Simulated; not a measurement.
Reaction (substitution at a C–O bond): `CC(C)[O][Ti]([OH])([OH])[O]C(C)C` + `C=CCN[SiH3]` → `C=CCN([SiH3])C(C)C` + `CC(C)[O][Ti]([OH])([OH])[OH]`

Computed with an electronic-structure code on PBE0-D4/def2-TZVP structures; ΔE is electronic, products minus reactants. CCSD(T)/CBS is the MP2 limit (def2-TZVPP, def2-QZVPP) plus CCSD(T) − MP2 in def2-TZVPP, frozen cores. Functionals use def2-TZVPP. For Ti outer-core shells are correlated without core-valence functions, which leaves a few kJ/mol of doubt a bond. Scalar relativity is left out up to krypton. Each species was taken in one conformer, which may not be the lowest.

```json
{"level": "BHLYP-D4", "ΔE (kcal/mol)": "3.7"}
{"level": "ωB97X-V", "ΔE (kcal/mol)": "2.5"}
{"level": "revPBE", "ΔE (kcal/mol)": "4.8"}
{"level": "r2SCANh", "ΔE (kcal/mol)": "3.3"}
{"level": "BHLYP", "ΔE (kcal/mol)": "5.0"}
{"level": "LC-ωPBE", "ΔE (kcal/mol)": "2.6"}
{"level": "MP2/def2-QZVPP", "ΔE (kcal/mol)": "1.3"}
{"level": "SCS-MP2/def2-QZVPP", "ΔE (kcal/mol)": "2.4"}
```

What does CCSD(T)/CBS give? (An estimate is asked.)

The program gave: +2.7 kcal/mol. The listed levels differ from it by 1.0, -0.2, 2.1, 0.6, 2.3, -0.1, -1.4, -0.3 kcal/mol.

Largest T1 diagnostic among the species: 0.021, so the coupled-cluster value is less sure than usual.

The D4 term adds −2.0 kcal/mol with B3LYP and −1.0 kcal/mol with PBE0; it sums over pairs of atoms, weighted by their polarisabilities, and B3LYP, whose exchange is more repulsive, gets the larger term. In def2-TZVPP, CCSD(T) changes the Hartree–Fock value by −4.1 kcal/mol (the triples alone add −0.1 kcal/mol) and MP2 changes it by −5.5 kcal/mol. From BLYP to BHLYP (50 % exact exchange), in def2-TZVPP and without D4, ΔE moves by −0.9 kcal/mol.

B3LYP here is the variant with VWN-RPA as its local correlation; programs differ in this.

CCSD(T)/CBS has its own doubt, a few kJ/mol and more with outer-core shells, so smaller differences from it don't rank the levels.

Wall-clock times of runs on species here (14 to 27 atoms): LC-wPBE/def2-TZVPP single point (4 runs), 2.8 to 12 s each on 4 to 10 threads, plus one NVIDIA H100 GPU for 3 of the runs; BHLYP-D4/def2-TZVPP single point (4 runs), 2.6 to 13 s each on 4 to 10 threads, plus one NVIDIA H100 GPU for 3 of the runs; CCSD(T)/def2-TZVPP single point (4 runs), 28 s to 5.4 min each on 4 to 10 threads, plus one NVIDIA H100 GPU for 3 of the runs; PBE0-D4/def2-TZVP vibrational analysis, 4.2 min on 4 threads. The processor was AMD EPYC 7R13 (where recorded). Some hosts and some GPUs were shared, and the program was a development build.
